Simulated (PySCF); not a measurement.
C3H11AlO, charge +1, doublet, at a GFN2-xTB geometry (such geometries of metal compounds can be far from the true shape) (a state made from the parent by changing its charge; the spin is typed, not shown lowest). Base run: CCSD(T)/STO-3G (PySCF).

Input for PySCF:
```python
from pyscf import gto, scf, cc

mol = gto.Mole()
mol.atom = '''
    Al    0.084874   -0.076429   -0.144976
    C     1.255506    1.370158   -0.922044
    H     2.021902    0.895901   -1.535556
    H     1.755572    1.936976   -0.132615
    H     0.688668    2.055884   -1.554439
    C     1.114733   -1.182491    1.228067
    H     1.666842   -0.530193    1.903266
    H     1.813369   -1.805342    0.674801
    H     0.431984   -1.816355    1.792010
    C    -1.271339   -1.183568   -1.141452
    H    -1.913376   -0.569446   -1.776053
    H    -1.893280   -1.759983   -0.451611
    H    -0.737219   -1.887160   -1.780789
    O    -1.084384    0.983126    0.911846
    H    -1.987276    0.741407    1.162067
    H    -0.868877    1.842283    1.301419
'''
mol.basis = 'sto-3g'
mol.charge = 1
mol.spin = 1
mol.verbose = 4
mol.build()

mf = scf.UHF(mol)
mf.kernel()

mycc = cc.CCSD(mf)
mycc.kernel()
et = mycc.ccsd_t()
print('E(CCSD(T)) = %.10f' % (mycc.e_tot + et))
```

Each row names what was changed in the base input (with any setting that the change needs).

| change | ΔE vs base (mEh) | MP2 correlation (Eh) | CC correlation without the perturbative part (Eh) | basis functions | core-seconds (rough) |
|---|---|---|---|---|---|
| base | 0.000 | -0.23228 | -0.30722 | 40 | 10 |
| frozen = 8 | 8.680 | -0.22336 | -0.29890 | 40 | 4 |
| cart = on | 0.000 | -0.23228 | -0.30722 | 40 | 9 |
| cc.conv_tol = 1e-9 | 0.000 | -0.23228 | -0.30722 | 40 | 10 |
| method = ccsd | 3.129 | -0.23228 | -0.30722 | 40 | 8 |
| cc.diis_space = 10 | 0.000 | -0.23228 | -0.30722 | 40 | 10 |
| cc.diis_space = 3 | 0.000 | -0.23228 | -0.30722 | 40 | 20 |
| cc.conv_tol = 1e-5 | 0.000 | -0.23228 | -0.30722 | 40 | 10 |
| method = mp2 | 78.062 | -0.23228 | - | 40 | 0.7 |
| density fitting = JK and correlation | -0.697 | -0.23222 | -0.30717 | 40 | 10 |

Open shells are given as the SCF converged; they aren't shown to be the lowest states, and a large step between rows can be another state.
